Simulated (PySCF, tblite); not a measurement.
Isomers of C8H7ClO2. Computed with GFN2-xTB (tblite): harmonic, unscaled wavenumbers at the GFN2-xTB geometry, gas phase. Against measured fundamentals such values can be off by several per cent, at times by over 20. One conformer each.

Electronic energies: PBE0/pcSseg-1 single points on the GFN2-xTB geometries (PySCF, gas phase).

```json
{"SMILES": "O=C(Cl)c1ccc(C2CC2)o1", "electronic energy, lowest = 0 (kJ/mol)": "157.2"}
{"SMILES": "Cc1ccc(C(=O)O)c(Cl)c1", "electronic energy, lowest = 0 (kJ/mol)": "0.0"}
{"SMILES": "COc1ccccc1C(=O)Cl", "electronic energy, lowest = 0 (kJ/mol)": "87.7"}
{"SMILES": "O=C(Cl)c1cc(C2CC2)co1", "electronic energy, lowest = 0 (kJ/mol)": "179.3"}
{"SMILES": "COc1cccc(C(=O)Cl)c1", "electronic energy, lowest = 0 (kJ/mol)": "73.4"}
{"SMILES": "O=C(O)C1=C(Cl)[C@@H]2C=C[C@H]1C2", "electronic energy, lowest = 0 (kJ/mol)": "174.2"}
{"SMILES": "COc1ccc(C(=O)Cl)cc1", "electronic energy, lowest = 0 (kJ/mol)": "63.1"}
```

Task: How do GFN2-xTB zero-point energies change the relative energies?

Result: 
```csv
SMILES,ZPE (kJ/mol),of it from modes above 1550 cm⁻¹,electronic (kJ/mol),"with ZPE, lowest = 0 (kJ/mol)",lowest mode (cm⁻¹),rings
Cc1ccc(C(=O)O)c(Cl)c1,338.0,160.1,0.0,0.0,18i,1
COc1ccc(C(=O)Cl)cc1,338.5,157.3,63.1,63.6,33,1
COc1cccc(C(=O)Cl)c1,338.1,157.3,73.4,73.5,24,1
COc1ccccc1C(=O)Cl,338.3,157.3,87.7,88.1,4i,1
O=C(Cl)c1ccc(C2CC2)o1,340.9,141.5,157.2,160.1,42,2
O=C(O)C1=C(Cl)[C@@H]2C=C[C@H]1C2,343.5,160.8,174.2,179.8,52,2
O=C(Cl)c1cc(C2CC2)co1,341.1,150.8,179.3,182.4,44,2
```

The zero-point energies span 5.5 kJ/mol, from `Cc1ccc(C(=O)O)c(Cl)c1` to `O=C(O)C1=C(Cl)[C@@H]2C=C[C@H]1C2`. Slightly imaginary modes are left out of the zero-point energy: `Cc1ccc(C(=O)O)c(Cl)c1` 18.1i, 8.0i cm⁻¹ and `COc1ccccc1C(=O)Cl` 3.8i cm⁻¹. The order is unchanged.

Task: And how do the electronic energies of GFN2-xTB itself compare?

Result: `Cc1ccc(C(=O)O)c(Cl)c1` 0.0; `COc1ccc(C(=O)Cl)cc1` 47.3; `COc1cccc(C(=O)Cl)c1` 55.5; `COc1ccccc1C(=O)Cl` 61.0; `O=C(Cl)c1ccc(C2CC2)o1` 88.2; `O=C(O)C1=C(Cl)[C@@H]2C=C[C@H]1C2` 111.6; `O=C(Cl)c1cc(C2CC2)co1` 99.1 kJ/mol, lowest = 0. Against the energies above, taken from the same isomer `Cc1ccc(C(=O)O)c(Cl)c1`, the largest difference is 80.2 kJ/mol.

Task: What do entropy and thermal enthalpy add at 298.15 K and 1 bar (rigid rotor, harmonic oscillator, one conformer each)?

Result: 
| SMILES | point group | symmetry number | S (J/(mol K)) | H − H(0) (kJ/mol) | ZPE + H − H(0) − TS (kJ/mol) |
| --- | --- | --- | --- | --- | --- |
| COc1ccc(C(=O)Cl)cc1 | Cs | 1 | 425.4 | 29.53 | 241.2 |
| O=C(Cl)c1ccc(C2CC2)o1 | Cs | 1 | 423.9 | 28.75 | 243.3 |
| O=C(O)C1=C(Cl)[C@@H]2C=C[C@H]1C2 | C1 | 1 | 400.7 | 26.63 | 250.7 |

Not tabulated: `Cc1ccc(C(=O)O)c(Cl)c1` (lowest mode only 18i cm⁻¹); `COc1cccc(C(=O)Cl)c1` (lowest mode only 24 cm⁻¹); `COc1ccccc1C(=O)Cl` (lowest mode only 4i cm⁻¹); `O=C(Cl)c1cc(C2CC2)co1` (point group not settled).

Wall times with 18 atoms in the input, where recorded: PBE0/pcSseg-1 NMR shielding in PySCF (7 runs), 49 s to 2.4 min each. They ran on one thread of Arm Neoverse V1 or Arm Neoverse V2 (where recorded). Some hosts were shared with other jobs.
